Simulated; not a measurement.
The numbers below are computed, except where a source is named.
Mo2+, 40 electrons, occupied as [Kr] 4d3 5d1 (not the ground configuration).

Code: a radial shooting solver on a logarithmic mesh with Libxc functionals. Model: scalar-relativistic Kohn-Sham, LDA (Slater exchange, Perdew-Wang correlation), spin-polarised, spherical densities, point nucleus; open shells are filled with parallel spins first (spin-orbit coupling, left out, can overturn this in heavy ions).

Energy parts (eV):
part                       energy
total                 -110017.262
kinetic                113407.328
electron-nucleus      -264249.978
Hartree                 44048.511
exchange-correlation    -3223.124

Orbitals (lengths in bohr, moments of r in powers of bohr):
| orbital | occ. | eigenvalue (eV) | <r^4> | <1/r> |
|---|---|---|---|---|
| 1s up | 1 | -19821.29 | 7.234e-06 | 43.50 |
| 1s down | 1 | -19821.29 | 7.234e-06 | 43.50 |
| 2s up | 1 | -2822.954 | 0.001341 | 9.792 |
| 2s down | 1 | -2822.553 | 0.001340 | 9.793 |
| 2p up | 3 | -2528.308 | 0.0009592 | 9.528 |
| 2p down | 3 | -2527.997 | 0.0009590 | 9.528 |
| 3s up | 1 | -501.7137 | 0.06940 | 3.361 |
| 3s down | 1 | -501.4261 | 0.06929 | 3.361 |
| 3p up | 3 | -405.1962 | 0.07654 | 3.199 |
| 3p down | 3 | -404.8825 | 0.07635 | 3.199 |
| 3d up | 5 | -247.6878 | 0.08383 | 2.968 |
| 3d down | 5 | -247.2643 | 0.08336 | 2.969 |
| 4s up | 1 | -90.7867 | 2.802 | 1.243 |
| 4s down | 1 | -88.7645 | 2.767 | 1.249 |
| 4p up | 3 | -64.6329 | 4.437 | 1.108 |
| 4p down | 3 | -62.4713 | 4.397 | 1.113 |
| 4d up | 3 | -27.7915 | 17.14 | 0.8112 |
| 4d down | 0 | -25.5106 | 17.93 | 0.8100 |
| 5d up | 1 | -9.2731 | 894.0 | 0.2765 |
| 5d down | 0 | -8.1881 | 1137 | 0.2609 |

The highest occupied level is 5d up at -9.273 eV. The configuration is held as typed, so some empty levels lie below it. The density falls to 0.001 e/bohr^3 at r = 4.71 bohr.

Timing: the calculation behind this needed 0.15 s of wall time on one thread (processor not recorded).
